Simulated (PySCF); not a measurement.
PySCF input for C5H6O2, SMILES C#CCC1OCO1, PBE0-D3(BJ)/def2-SVP. Coordinates come from a PBE0-D3(BJ)/def2-SVP optimisation. This is a generated structure with no PubChem entry under its InChIKey; it may be hypothetical. Other conformers were not sampled.

```python
import numpy as np
from pyscf import gto, scf, dft, df
from pyscf.hessian import thermo

mol = gto.M(
    atom='''
    C    -0.91266252   -2.42326227   -0.00000000
    C     0.04457514   -1.68297844    0.00000000
    C     1.19051406   -0.78607050    0.00000000
    C     0.80838716    0.68453021    0.00000000
    O    -0.08889051    1.05500881    1.02353859
    C    -0.97770604    1.44667096    0.00000000
    O    -0.08889050    1.05500882   -1.02353860
    H    -1.75979630   -3.08367854   -0.00000001
    H     1.82161216   -0.97103710    0.88593558
    H     1.82161217   -0.97103710   -0.88593557
    H     1.72938271    1.30509563    0.00000001
    H    -1.92314108    0.87188452   -0.00000001
    H    -1.18606847    2.53529178   -0.00000001
    ''',
    basis='def2-SVP',
    charge=0,
    spin=0,
    max_memory=1600,
    verbose=3,
)
mf = dft.RKS(mol, xc='pbe0').density_fit(auxbasis='def2-universal-jkfit')
mf.disp = 'd3bj'
mf.grids.level = 3
mf.conv_tol = 1e-11
mf.max_cycle = 100
mf.kernel()

# [left out here: the lines that compute and print the analytic Hessian (its translational invariance restored by hand, since the grid's response is missing), thermochemistry and intensities]
```

It prints:

```
converged SCF energy = -343.829561161059

WARN: DFTD3 does not support analytical Hessian, using finite difference


WARN: Mole.unit (angstrom) is changed to Bohr

Mode                                 0                   1                   2
Irrep
Freq [cm^-1]                       99.7739            107.0897            186.1547
Reduced mass [au]                   4.0604              3.2860              3.3175
Force const [Dyne/A]                0.0238              0.0222              0.0677
Char temp [K]                     143.5524            154.0782            267.8351
Normal mode                   x     y     z       x     y     z       x     y     z
       0   C                 0.00 -0.00 -0.12   -0.06  0.15 -0.00   -0.01  0.11  0.00
       1   C                 0.00 -0.00  0.00    0.01  0.06  0.00    0.08 -0.00 -0.00
       2   C                -0.00 -0.00  0.09    0.04  0.01  0.00    0.07  0.00 -0.00
       3   C                -0.00 -0.00 -0.03    0.03  0.01 -0.00   -0.03 -0.03  0.00
       4   O                 0.08  0.10  0.01    0.01 -0.03  0.00   -0.06 -0.09 -0.00
       5   C                 0.00  0.00  0.04   -0.04 -0.16  0.00    0.02  0.09 -0.00
       6   O                -0.08 -0.10  0.01    0.01 -0.03 -0.00   -0.06 -0.09  0.00
       7   H                 0.00 -0.00 -0.22   -0.12  0.23 -0.00   -0.07  0.19  0.00
       8   H                -0.10  0.06  0.17    0.04  0.01  0.00    0.08  0.03  0.00
       9   H                 0.10 -0.06  0.17    0.04  0.01 -0.00    0.08  0.03 -0.00
      10   H                -0.00 -0.00 -0.15    0.01  0.04 -0.00   -0.08  0.04  0.00
      11   H                -0.00  0.00  0.16    0.05 -0.30  0.00   -0.10  0.29 -0.00
      12   H                 0.00  0.00 -0.05   -0.21 -0.19 -0.00    0.26  0.14 -0.00
Mode                                 3                   4                   5
Irrep
Freq [cm^-1]                      320.1421            349.2533            381.7172
Reduced mass [au]                   2.7556              2.8035              5.8110
Force const [Dyne/A]                0.1664              0.2015              0.4989
Char temp [K]                     460.6132            502.4978            549.2060
Normal mode                   x     y     z       x     y     z       x     y     z
       0   C                -0.00  0.00  0.00   -0.00  0.00  0.09   -0.05  0.03  0.00
       1   C                 0.00 -0.00  0.04   -0.00  0.00 -0.22    0.12 -0.19 -0.00
       2   C                 0.00 -0.00  0.07   -0.00  0.00  0.03    0.02 -0.05 -0.00
       3   C                -0.00 -0.00 -0.09    0.00  0.00  0.01   -0.04 -0.02  0.00
       4   O                 0.03 -0.11 -0.04    0.00  0.02  0.01   -0.00  0.08 -0.00
       5   C                 0.00  0.00  0.03    0.00 -0.00  0.00   -0.03  0.02 -0.00
       6   O                -0.03  0.11 -0.04   -0.00 -0.02  0.01   -0.00  0.08  0.00
       7   H                -0.00  0.00 -0.03    0.00 -0.00  0.29   -0.17  0.19  0.00
       8   H                -0.20  0.18  0.26   -0.25 -0.03  0.20    0.05  0.02 -0.01
       9   H                 0.20 -0.18  0.26    0.25  0.03  0.20    0.05  0.02  0.01
      10   H                -0.00 -0.00 -0.10    0.00  0.00  0.02    0.01 -0.09  0.00
      11   H                -0.00  0.00  0.01    0.00 -0.00  0.01    0.01 -0.06  0.00
      12   H                 0.00  0.00  0.15   -0.00 -0.00 -0.02   -0.13 -0.00 -0.00
Mode                                 6                   7                   8
Irrep
Freq [cm^-1]                      692.0830            711.6244            712.3385
Reduced mass [au]                   1.2701              2.0177              2.0437
Force const [Dyne/A]                0.3584              0.6020              0.6110
Char temp [K]                     995.7533           1023.8691           1024.8965
Normal mode                   x     y     z       x     y     z       x     y     z
       0   C                 0.00 -0.00  0.13   -0.09  0.07  0.00    0.00 -0.08 -0.00
       1   C                -0.00  0.00 -0.05    0.04 -0.10 -0.00    0.00 -0.06  0.00
       2   C                -0.00 -0.00 -0.01   -0.06  0.09 -0.00   -0.08  0.11 -0.00
       3   C                 0.00 -0.00  0.00    0.00  0.06 -0.00    0.01  0.09  0.00
       4   O                 0.00 -0.00 -0.00    0.02 -0.03  0.02    0.02 -0.04  0.02
       5   C                 0.00  0.00  0.00    0.03 -0.02  0.00    0.04 -0.03  0.00
       6   O                -0.00  0.00 -0.00    0.02 -0.03 -0.02    0.02 -0.04 -0.02
       7   H                -0.00  0.00 -0.88    0.36 -0.52 -0.00   -0.41  0.45  0.00
       8   H                -0.00 -0.02 -0.01   -0.04  0.13 -0.01   -0.05  0.15 -0.01
       9   H                 0.00  0.02 -0.01   -0.04  0.13  0.01   -0.05  0.15  0.01
      10   H                 0.00 -0.00  0.00    0.00  0.07  0.00    0.00  0.11  0.00
      11   H                 0.00  0.00  0.00    0.02  0.01 -0.00    0.02  0.02  0.00
[...]
       1   C                -0.01  0.02  0.00    0.01 -0.01  0.00   -0.00  0.00 -0.00
       2   C                -0.03 -0.18 -0.00    0.03  0.00 -0.00   -0.10 -0.03  0.00
       3   C                -0.00  0.10  0.00    0.07 -0.09  0.00    0.06 -0.07  0.00
       4   O                -0.00 -0.01 -0.00    0.00  0.01  0.00    0.01  0.01  0.00
       5   C                 0.01  0.01 -0.00   -0.01  0.00  0.00   -0.01 -0.00  0.00
       6   O                -0.00 -0.01  0.00    0.00  0.01 -0.00    0.01  0.01 -0.00
       7   H                 0.04  0.01 -0.00   -0.00  0.00  0.00    0.02  0.01  0.00
       8   H                 0.00  0.45  0.11   -0.40  0.13  0.32    0.32  0.09 -0.27
       9   H                 0.00  0.45 -0.11   -0.40  0.13 -0.32    0.32  0.09  0.27
      10   H                 0.10 -0.03 -0.00   -0.27  0.41 -0.00   -0.34  0.50 -0.00
      11   H                 0.04 -0.04  0.00   -0.07  0.08 -0.00   -0.08  0.09 -0.00
      12   H                 0.00  0.00  0.00   -0.10 -0.01 -0.00   -0.10 -0.01 -0.00
Mode                                24                  25                  26
Irrep
Freq [cm^-1]                     1429.8108           1546.8202           2255.0798
Reduced mass [au]                   1.5323              1.1430              5.9263
Force const [Dyne/A]                1.8456              1.6112             17.7565
Char temp [K]                    2057.1795           2225.5299           3244.5577
Normal mode                   x     y     z       x     y     z       x     y     z
       0   C                -0.00 -0.00  0.00   -0.00 -0.00  0.00   -0.12 -0.10 -0.00
       1   C                -0.00  0.00 -0.00   -0.00  0.00 -0.00    0.18  0.14 -0.00
       2   C                 0.00  0.00 -0.02    0.01 -0.00 -0.00   -0.03 -0.02  0.00
       3   C                -0.00  0.00  0.10   -0.03  0.03 -0.00    0.00 -0.00  0.00
       4   O                 0.01 -0.01 -0.04    0.00 -0.01  0.00   -0.00  0.00  0.00
       5   C                -0.00  0.00  0.13    0.09 -0.04 -0.00    0.00 -0.00  0.00
       6   O                -0.01  0.01 -0.04    0.00 -0.01 -0.00   -0.00  0.00 -0.00
       7   H                 0.00 -0.00  0.00    0.00 -0.00  0.00   -0.24 -0.19 -0.00
       8   H                 0.01  0.13  0.01   -0.00 -0.02  0.00   -0.01 -0.01 -0.00
       9   H                -0.01 -0.13  0.01   -0.00 -0.02 -0.00   -0.01 -0.01  0.00
      10   H                 0.00 -0.00 -0.31    0.06 -0.11  0.00   -0.01  0.00 -0.00
      11   H                 0.00 -0.00 -0.51   -0.30  0.57  0.00    0.00  0.00  0.00
      12   H                -0.00  0.00 -0.48   -0.64 -0.15  0.00   -0.00 -0.00 -0.00
Mode                                27                  28                  29
Irrep
Freq [cm^-1]                     3002.4994           3014.9962           3064.4136
Reduced mass [au]                   1.0757              1.0677              1.0630
Force const [Dyne/A]                5.7135              5.7183              5.8811
Char temp [K]                    4319.9281           4337.9083           4409.0088
Normal mode                   x     y     z       x     y     z       x     y     z
       0   C                 0.00  0.00  0.00   -0.00 -0.00  0.00   -0.00 -0.00 -0.00
       1   C                -0.00 -0.00 -0.00    0.00  0.00 -0.00   -0.00 -0.00 -0.00
       2   C                -0.01  0.00 -0.00    0.00 -0.00  0.00    0.06 -0.02  0.00
       3   C                 0.05  0.04 -0.00   -0.04 -0.02  0.00    0.01  0.01  0.00
       4   O                 0.00 -0.00 -0.00    0.00  0.00  0.00   -0.00  0.00 -0.00
       5   C                 0.02 -0.02 -0.00    0.04 -0.04 -0.00   -0.00 -0.00 -0.00
       6   O                 0.00 -0.00  0.00    0.00  0.00 -0.00   -0.00  0.00  0.00
       7   H                 0.00  0.00  0.00   -0.00 -0.00  0.00   -0.00 -0.00 -0.00
       8   H                 0.03 -0.01  0.05   -0.03  0.01 -0.04   -0.38  0.11 -0.55
       9   H                 0.03 -0.01 -0.05   -0.03  0.01  0.04   -0.38  0.11  0.55
      10   H                -0.66 -0.46  0.00    0.42  0.29 -0.00   -0.09 -0.07  0.00
      11   H                -0.23 -0.16  0.00   -0.39 -0.25 -0.00    0.05  0.03 -0.00
      12   H                -0.07  0.43 -0.00   -0.11  0.67  0.00   -0.00  0.02  0.00
Mode                                30                  31                  32
Irrep
Freq [cm^-1]                     3074.7433           3120.1553           3491.0420
Reduced mass [au]                   1.1149              1.1038              1.1639
Force const [Dyne/A]                6.2103              6.3312              8.3574
Char temp [K]                    4423.8710           4489.2088           5022.8322
Normal mode                   x     y     z       x     y     z       x     y     z
       0   C                 0.00  0.00 -0.00   -0.00 -0.00 -0.00   -0.08 -0.07  0.00
       1   C                -0.00 -0.00 -0.00    0.00  0.00 -0.00    0.02  0.02  0.00
       2   C                -0.00  0.00 -0.00    0.00 -0.00 -0.09   -0.00 -0.00  0.00
       3   C                -0.00 -0.00 -0.00    0.00  0.00 -0.00    0.00 -0.00 -0.00
       4   O                 0.00  0.00 -0.00   -0.00  0.00  0.00   -0.00  0.00  0.00
       5   C                -0.05 -0.08 -0.00    0.00  0.00 -0.00    0.00 -0.00 -0.00
       6   O                 0.00  0.00  0.00    0.00 -0.00  0.00   -0.00  0.00 -0.00
       7   H                 0.00  0.00  0.00    0.00  0.00 -0.00    0.73  0.57  0.00
       8   H                 0.02 -0.01  0.03    0.39 -0.12  0.53   -0.00  0.00 -0.00
       9   H                 0.02 -0.01 -0.03   -0.39  0.12  0.53   -0.00  0.00  0.00
      10   H                 0.01  0.01  0.00   -0.00 -0.00  0.00    0.00  0.00  0.00
      11   H                 0.67  0.42  0.00   -0.00 -0.00  0.00   -0.00 -0.00 -0.00
      12   H                -0.09  0.51  0.00    0.00 -0.00  0.00   -0.00  0.00  0.00
temperature 298.1500 [K]
pressure 101325.00 [Pa]
Rotational constants [GHz] 5.06864 2.16059 1.91863
Symmetry number 1
Zero-point energy (ZPE) 0.10164 [Eh]   266852.108 [J/mol]
                           tot       elec      trans        rot        vib
Entropy [J/mol/K]       340.126      0.000    165.941    113.503     60.682
Cv [J/mol/K]             97.390      0.000     12.472     12.472     72.447
Cp [J/mol/K]            105.705      0.000     20.786     12.472     72.447
Internal energy [J/mol]                      3718.434   3718.434 277010.016
Internal energy [Eh]   -343.72122  -343.82956
Enthalpy [J/mol]                             6197.391   3718.434 277010.016
Enthalpy [Eh]          -343.72028
Gibbs free energy [J/mol]                  -43277.907 -30122.525 258917.586
Gibbs free energy [Eh] -343.75890
mode   freq/cm-1   IR/(km/mol)
   1       99.77         0.000
   2      107.09         0.992
   3      186.15         9.245
   4      320.14         2.387
   5      349.25         8.586
   6      381.72         4.177
   7      692.08        38.861
   8      711.62         3.943
   9      712.34        54.496
  10      833.91        11.113
  11      868.81        15.538
  12      955.05         8.744
  13     1024.93         5.414
  14     1030.90        74.397
  15     1056.34         0.048
  16     1105.64         0.556
  17     1149.98       237.437
  18     1157.32        19.029
  19     1200.22         0.031
  20     1202.61        33.388
  21     1298.46         4.311
  22     1342.60        39.496
  23     1409.35        10.109
  24     1418.33        45.001
  25     1429.81        25.362
  26     1546.82         0.909
  27     2255.08         1.901
  28     3002.50       132.643
  29     3015.00        71.963
  30     3064.41        11.620
  31     3074.74        56.977
  32     3120.16         1.068
  33     3491.04        70.762
max |gradient| / (hartree/bohr): 0.00010162973024939342
APT charges: [-0.2995 -0.0315  0.0045  0.9079 -0.7012  0.8152 -0.7012  0.2121  0.0139
  0.0139 -0.1043 -0.0476 -0.0823]
```

The run converged.

Cost: around 4 core-minutes (rough).
